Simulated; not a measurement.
Abridged output of a molecular run:

```
Functional definition: HF
1215 factors; integrals over basis functions are off by at most 1.1e-3 eV
mean field evaluation 1: about -10757.0046 eV, gradient 4.2e1 eV
mean field evaluation 2: about -10757.1623 eV, gradient 4.2e1 eV
mean field evaluation 4: about -10761.0916 eV, gradient 4.8e0 eV
mean field evaluation 8: about -10761.1806 eV, gradient 4.4e-1 eV
mean field evaluation 16: about -10761.1822 eV, gradient 2.9e-6 eV
mean field -10761.18218221 eV, -395.4661510051 hartree, gradient 2.9e-6 eV, S^2 0.000000; 0 other end points of the search recorded, 0 dependent functions left out
8 core orbitals not correlated: weight in the atoms' cores, before any rotation towards them, 1.000 or more for the frozen orbitals, at most 0.000 for the correlated occupied ones
reference -10761.18218221 eV, -395.4661510051 hartree; 11, 11 occupied and 186, 186 virtual orbitals, 1215 factors
second order -17.44805006 eV of doubles, -0.00000000 eV of singles
cycle   1  -17.73034695 eV  change   -2.8e-1 eV  update   1.0e-1
cycle   2  -18.22057160 eV  change   -4.9e-1 eV  update   3.4e-2
cycle   3  -18.35560982 eV  change   -1.4e-1 eV  update   1.8e-2
cycle   4  -18.34531264 eV  change    1.0e-2 eV  update   4.5e-3
cycle   5  -18.34524898 eV  change    6.4e-5 eV  update   2.1e-3
cycle   6  -18.34599649 eV  change   -7.5e-4 eV  update   7.0e-4
cycle   7  -18.34571981 eV  change    2.8e-4 eV  update   3.0e-4
cycle   8  -18.34566876 eV  change    5.1e-5 eV  update   1.0e-4
cycle   9  -18.34569962 eV  change   -3.1e-5 eV  update   4.9e-5
cycle  10  -18.34569380 eV  change    5.8e-6 eV  update   2.2e-5
perturbative correction -0.74576073 eV, -0.0274062012 hartree
Total energy: -10780.27363674 eV, -396.1677490182 hartree
```

Its atoms:

Z-matrix (Å, degrees):
```
C
Al 1 1.941
H 1 1.095 2 110.9
H 1 1.092 2 111.3 3 -120.4
H 1 1.095 2 111.5 3 118.4
C 2 2.033 1 116.8 3 116.2
H 2 1.592 1 124.0 3 -64.0
O 6 1.213 2 118.0 1 4.0
H 6 1.121 2 124.5 1 -176.4
```

Which basis set was used?
A. def2-TZVPP
B. def2-SVP
C. def2-TZVPPD
D. def2-QZVPP

A. It gives 205 functions.

Write the keys of the input that set method, charge and spin (a neutral closed shell needs none for the last two).


```yaml
correlation: {method: ccsd_t}
```

Wall times of runs on this molecule (9 atoms): CCSD(T)/def2-SVP single point, 2.8 s; CCSD(T)/def2-TZVPP single point, 69 s. They ran on 2 threads of Arm Neoverse V1. The hosts were shared, so the times are rough. The program was a development build.
